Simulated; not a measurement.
InCp* (C10H15In), 26 atoms. Hardware: 2 threads of AMD EPYC 7R13 on a shared host and a share (18 GiB) of an NVIDIA H100 80GB HBM3.

In the def2 sets In takes a core potential; there is no spin–orbit coupling. Correlated methods freeze 14 core orbitals; core or outer-core shells of In are correlated, in sets that lack core-valence functions. Single mean-field runs in def2-TZVP are fitted with def2-universal-jkfit.

How many basis functions does each of these runs have, and roughly what does it cost? r2SCAN0-D4/def2-TZVP, charge 0 singlet, energy, from earlier orbitals; PBE-D4/def2-SVP, charge 0 singlet, energy, from earlier orbitals; CCSD(T)/def2-SVP, charge 0 singlet, energy, from earlier orbitals; HSE06-D4/def2-TZVP, charge -1 doublet at the geometry of the charge 0 singlet, energy, from earlier orbitals; PBE-D4/def2-TZVP, charge 1 doublet at the geometry of the charge 0 singlet, energy, from earlier orbitals; HSE06-D4/def2-TZVP, charge 1 doublet at the geometry of the charge 0 singlet, energy, from earlier orbitals; PBE-D4/def2-TZVP, charge 0 singlet, energy and forces, from earlier orbitals; PBE0-D4/def2-TZVP, charge 1 doublet, energy, from earlier orbitals; PBE-D4/def2-SVP, charge 0 singlet, relaxation, 6 steps; r2SCAN-D4/def2-TZVP, charge 0 triplet at the geometry of the charge 0 singlet, energy, from earlier orbitals; PBE0-D4/def2-TZVP, charge -1 doublet at the geometry of the charge 0 singlet, energy; PBE-D4/def2-TZVP, charge -1 doublet at the geometry of the charge 0 singlet, energy, from earlier orbitals.

Other jobs shared the machine, so times can vary by a factor of up to 3.

```csv
run,functions,fitting or Cholesky vectors,wall time,peak host memory (GiB)
"PBE-D4/def2-SVP, charge 0 singlet, energy, from earlier orbitals",241,2766,1.8 s,0.91
"PBE-D4/def2-TZVP, charge 0 singlet, energy and forces, from earlier orbitals",450,1238,2.6 s,0.89
"r2SCAN0-D4/def2-TZVP, charge 0 singlet, energy, from earlier orbitals",450,1238,2.7 s,0.9
"PBE0-D4/def2-TZVP, charge 1 doublet, energy, from earlier orbitals",450,1238,3.3 s,0.94
"PBE-D4/def2-TZVP, charge -1 doublet at the geometry of the charge 0 singlet, energy, from earlier orbitals",450,1238,4.3 s,1
"PBE-D4/def2-TZVP, charge 1 doublet at the geometry of the charge 0 singlet, energy, from earlier orbitals",450,1238,4.9 s,1
"HSE06-D4/def2-TZVP, charge -1 doublet at the geometry of the charge 0 singlet, energy, from earlier orbitals",450,1238,6 s,1
"CCSD(T)/def2-SVP, charge 0 singlet, energy, from earlier orbitals",241,2593,6 s,0.89
"HSE06-D4/def2-TZVP, charge 1 doublet at the geometry of the charge 0 singlet, energy, from earlier orbitals",450,1238,6 s,1
"PBE0-D4/def2-TZVP, charge -1 doublet at the geometry of the charge 0 singlet, energy",450,1238,7 s,1
"r2SCAN-D4/def2-TZVP, charge 0 triplet at the geometry of the charge 0 singlet, energy, from earlier orbitals",450,1238,7.5 s,1.1
"PBE-D4/def2-SVP, charge 0 singlet, relaxation, 6 steps",241,2766,12 s,0.92
```
